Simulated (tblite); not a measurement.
Computed values, GFN2-xTB/tblite, gas phase, harmonic and unscaled. Errors from tens to a few hundred cm⁻¹ against measured bands are possible. Modes of hydrogen on phosphorus and silicon can be 10 to 20 % off. One conformer each. Thermal functions are those of the rigid rotor and harmonic oscillator, without mixing of conformers.

**Question.** Order these by their ideal-gas entropy at 298.15 K and 1 bar, highest first (J/(mol K)).
A. `C=C[P@@H](=O)CCC`
B. `F[SiH3]`
C. `n1(C(C)C)cncc1`
D. `CC(=O)[C@@H]1C[C@]1([SiH3])C(Cl)Cl`
E. `C#C[P@@](=O)(O)CC(F)(F)F`
F. `CC(C)[C@@H]1C[P@@H]1=O`
G. `CC1=PC=PC=C1F`

**Answer.** D (473.8), E (439.7), A (392.3), F (379.6), G (374.0), C (368.1), B (241.8).

```json
{"SMILES": "CC(=O)[C@@H]1C[C@]1([SiH3])C(Cl)Cl", "atoms": "20", "mass (u)": "195.99", "symmetry number": "1", "modes under 300 cm⁻¹": "11", "ZPE (kJ/mol)": "366.9", "S translation (J/(mol K))": "174.7", "S rotation": "129.6", "S vibration": "169.5", "S": "473.8", "Cp": "198.4"}
{"SMILES": "C#C[P@@](=O)(O)CC(F)(F)F", "atoms": "14", "mass (u)": "171.99", "symmetry number": "1", "modes under 300 cm⁻¹": "8", "ZPE (kJ/mol)": "204.2", "S translation (J/(mol K))": "173.1", "S rotation": "125.6", "S vibration": "141.0", "S": "439.7", "Cp": "174.4"}
{"SMILES": "C=C[P@@H](=O)CCC", "atoms": "18", "mass (u)": "118.05", "symmetry number": "1", "modes under 300 cm⁻¹": "7", "ZPE (kJ/mol)": "389.1", "S translation (J/(mol K))": "168.4", "S rotation": "118.2", "S vibration": "105.7", "S": "392.3", "Cp": "145.6"}
{"SMILES": "CC(C)[C@@H]1C[P@@H]1=O", "atoms": "18", "mass (u)": "118.05", "symmetry number": "1", "modes under 300 cm⁻¹": "6", "ZPE (kJ/mol)": "392.8", "S translation (J/(mol K))": "168.4", "S rotation": "118.1", "S vibration": "93.1", "S": "379.6", "Cp": "142.6"}
{"SMILES": "Cc1pcpcc1F", "atoms": "13", "mass (u)": "145.99", "symmetry number": "1", "modes under 300 cm⁻¹": "4", "ZPE (kJ/mol)": "223.5", "S translation (J/(mol K))": "171.0", "S rotation": "122.3", "S vibration": "80.6", "S": "374.0", "Cp": "132.1"}
{"SMILES": "CC(C)n1ccnc1", "atoms": "18", "mass (u)": "110.08", "symmetry number": "1", "modes under 300 cm⁻¹": "5", "ZPE (kJ/mol)": "400.7", "S translation (J/(mol K))": "167.5", "S rotation": "117.0", "S vibration": "83.6", "S": "368.1", "Cp": "132.3"}
{"SMILES": "F[SiH3]", "atoms": "5", "mass (u)": "50.00", "symmetry number": "3", "modes under 300 cm⁻¹": "0", "ZPE (kJ/mol)": "68.0", "S translation (J/(mol K))": "157.6", "S rotation": "76.4", "S vibration": "7.8", "S": "241.8", "Cp": "53.5"}
```

Entropies and Cp are for 298.15 K and 1 bar.

Timing: 5 of the runs behind this (GFN2-xTB harmonic vibrations; inputs of 13 to 20 atoms) needed 0.35 to 4.3 s of wall time each (median 0.51 s), on one thread of various Arm Neoverse and Intel Xeon processors. The hosts were shared with other jobs.
